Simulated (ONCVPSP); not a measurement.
## plutonium (Pu) ONCV: all-electron and pseudo phase curves

plutonium, optimised norm-conserving Vanderbilt (ONCV), made with ONCVPSP 4.0.1 (PBEsol, scalar-relativistic). Core [Xe] 4f14 5d10, reference 5f6 6s2 6p6 7s1.75 7p0.25. Waves: 6s+7s: rc 2.00 bohr, ncon 4, nbas 8, qcut 5.6 1/bohr, 2 projectors; 6p+7p: rc 3.35 bohr, ncon 4, nbas 8, qcut 4.7 1/bohr, 2 projectors; d scattering state at 0.16 Ha: rc 2.55 bohr, ncon 4, nbas 7, qcut 4.5 1/bohr, 2 projectors, debl 0.5 Ha; 5f: rc 1.20 bohr, ncon 4, nbas 8, qcut 10.6 1/bohr, 3 projectors, debl 0.5 Ha. Local part: polynomial inside 1.15 bohr (lpopt 5, dvloc0 0 Ha). Core correction: none.

In the d channel the program set the typed energies aside and used 0.050, 0.550 Ha.

The phase is arctan(r·R′/R) of the radial function R(r), unwrapped; energies in Ha, scanned from -3 to 5 Ha. A pole is an energy at which the radial function vanishes at the test radius. The pseudo phase is shifted by a multiple of π to meet the all-electron one at the reference energy, and phase errors are pseudo minus all-electron; the curves can meet again beyond the range given. Levels narrower than the energy grid can be missing from the lists of poles. Where the grid stepped over a known ghost or core level, its pole and its step of π were put in at the level’s energy.

```json
{"channel": "s", "radius (bohr)": "2.02", "reference energy (Ha)": "-0.15", "poles, all-electron": "-1.26", "poles, pseudo": "-1.26", "unbroken range about the reference energy with phases within 0.05 rad": "the whole range", "phase error 1 Ha above the reference energy (rad)": "-0.001"}
{"channel": "p", "radius (bohr)": "3.41", "reference energy (Ha)": "-0.04", "poles, all-electron": "-0.80, 1.34, 4.53", "poles, pseudo": "-1.91, -0.80, 1.33, 4.08", "unbroken range about the reference energy with phases within 0.05 rad": "-1.9 to 2.2", "phase error 1 Ha above the reference energy (rad)": "-0.001"}
{"channel": "d", "radius (bohr)": "2.59", "reference energy (Ha)": "0.05", "poles, all-electron": "0.90", "poles, pseudo": "0.90, 1.98", "unbroken range about the reference energy with phases within 0.05 rad": "below 1.8", "phase error 1 Ha above the reference energy (rad)": "-0.000"}
{"channel": "f", "radius (bohr)": "1.22", "reference energy (Ha)": "-0.09", "poles, all-electron": "3.04", "poles, pseudo": "3.04", "unbroken range about the reference energy with phases within 0.05 rad": "the whole range", "phase error 1 Ha above the reference energy (rad)": "-0.000"}
```

Note: ghosts flagged at negative energy: s at -248.1 eV, p at -52.1 eV, f at -128.5 eV; GHOST(+) flagged for d at 53.5 eV. A true bound ghost makes a file unfit for plane-wave use.

Phases in the s channel:

```tsv
E (Ha)	all-electron	pseudo
-2.98	1.021	1.020
-2.76	0.856	0.855
-2.54	0.511	0.511
-2.32	-0.206	-0.206
-2.10	-0.913	-0.913
-1.88	-1.252	-1.252
-1.66	-1.417	-1.417
-1.44	-1.515	-1.515
-1.22	-1.581	-1.581
-1.00	-1.632	-1.633
-0.78	-1.676	-1.676
-0.56	-1.715	-1.715
-0.34	-1.754	-1.754
-0.12	-1.796	-1.796
0.10	-1.842	-1.842
0.32	-1.897	-1.897
0.54	-1.968	-1.968
0.76	-2.063	-2.063
0.98	-2.200	-2.201
1.20	-2.412	-2.414
1.42	-2.746	-2.751
1.64	-3.207	-3.216
1.86	-3.654	-3.664
2.08	-3.965	-3.975
2.30	-4.161	-4.169
2.52	-4.288	-4.295
2.74	-4.374	-4.381
2.96	-4.437	-4.443
3.18	-4.484	-4.491
3.40	-4.522	-4.528
3.62	-4.552	-4.559
3.84	-4.577	-4.584
4.06	-4.598	-4.606
4.28	-4.617	-4.625
4.50	-4.633	-4.642
4.72	-4.648	-4.658
4.94	-4.661	-4.673
```

The phases are scanned on a grid, which can step over a narrow ghost, so a range of agreement may be shorter than given.

Cost: the ONCVPSP run behind this needed 7.5 s (wall time) on one thread (processor not recorded).
